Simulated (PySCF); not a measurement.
Species: 3,3-dimethyl-1-pentene, C₇H₁₄.
SMILES with atom numbers: `[CH2:1]=[CH:2][C:3]([CH3:4])([CH3:5])[CH2:6][CH3:7]` (hydrogens: H8, H9 on C1; H10 on C2; H11, H12, H13 on C4; H14, H15, H16 on C5; H17, H18 on C6; H19, H20, H21 on C7)

Method: PySCF, PBE0-D3(BJ)/def2-SVP geometry optimisation, gas phase; density fitting, grid level 2; the optimiser is geomeTRIC in internal coordinates, started from a GFN2-xTB structure.

Geometry at step 0:
```
atom  x, y, z in Å
C1     -1.7296    1.1036    1.1759
C2     -0.8623    0.1136    1.0832
C3     -0.1832   -0.3936   -0.1617
C4     -0.5389    0.4197   -1.4056
C5     -0.6360   -1.8464   -0.3778
C6      1.3415   -0.3900    0.0710
C7      1.9214    0.9931    0.3464
H8     -2.1663    1.3802    2.1214
H9     -2.0472    1.6842    0.3275
H10    -0.5864   -0.4329    1.9778
H11    -1.5977    0.3206   -1.6330
H12     0.0289    0.0550   -2.2590
H13    -0.3124    1.4726   -1.2660
H14    -0.3795   -2.4631    0.4811
H15    -0.1540   -2.2654   -1.2587
H16    -1.7139   -1.8888   -0.5203
H17     1.5620   -1.0393    0.9222
H18     1.8326   -0.8207   -0.8050
H19     2.9739    0.9113    0.6103
H20     1.8428    1.6333   -0.5282
H21     1.3951    1.4702    1.1704
```

**Question.** What forces act on the atoms?

**Answer.** 
```tsv
atom	Fx (eV/Å)	Fy (eV/Å)	Fz (eV/Å)
C1	-0.236	0.248	0.160
C2	0.418	-0.383	-0.516
C3	0.023	-0.221	-0.190
C4	0.118	-0.290	0.544
C5	0.127	0.531	0.093
C6	-0.249	0.693	0.102
C7	-0.108	-0.652	-0.095
H8	-0.223	0.104	0.544
H9	-0.140	0.317	-0.559
H10	0.090	-0.232	0.473
H11	-0.439	0.021	-0.138
H12	0.206	-0.127	-0.378
H13	0.068	0.479	-0.018
H14	0.095	-0.304	0.340
H15	0.213	-0.219	-0.361
H16	-0.431	-0.068	-0.061
H17	0.080	-0.298	0.229
H18	0.139	-0.253	-0.252
H19	0.424	0.056	0.099
H20	-0.010	0.340	-0.332
H21	-0.164	0.259	0.318
```

The largest, 0.77 eV/Å, acts on C2; the rms over all components is 0.303 eV/Å. The forces sum to zero within rounding, as they must for an isolated molecule in no field.

**Question.** Give the force on C2 in Eh/bohr and in nN.

**Answer.** 0.767 eV/Å ÷ 51.422 = 0.01491 Eh/bohr, and 0.767 eV/Å × 1.602 = 1.23 nN.

**Question.** How far is this geometry from the end of the optimisation?

**Answer.** 0.066 eV above it, and 0.040 Å rms away after alignment. The bonds farthest from their final lengths, with half the difference of the two atoms' forces along the bond (positive lengthens):

```csv
bond,now (Å),final (Å),force along bond (eV/Å)
C1–H9,1.076,1.093,+0.29
C1–H8,1.078,1.093,+0.15
C2–H10,1.084,1.099,+0.33
C1=C2,1.319,1.334,+0.48
C7–H20,1.087,1.100,+0.38
C5–H15,1.088,1.102,+0.35
```

The angle farthest from its final value is C3–C6–C7, 113.9° against 115.7°.

Of the 6 listed bonds off by 0.010 Å or more, this force points towards the final length in 6.

What follows is the cost of the whole optimisation. On an Arm Neoverse V1 with one thread (shared host), this took 59 s of wall time and 0.77 GiB of memory at its peak.
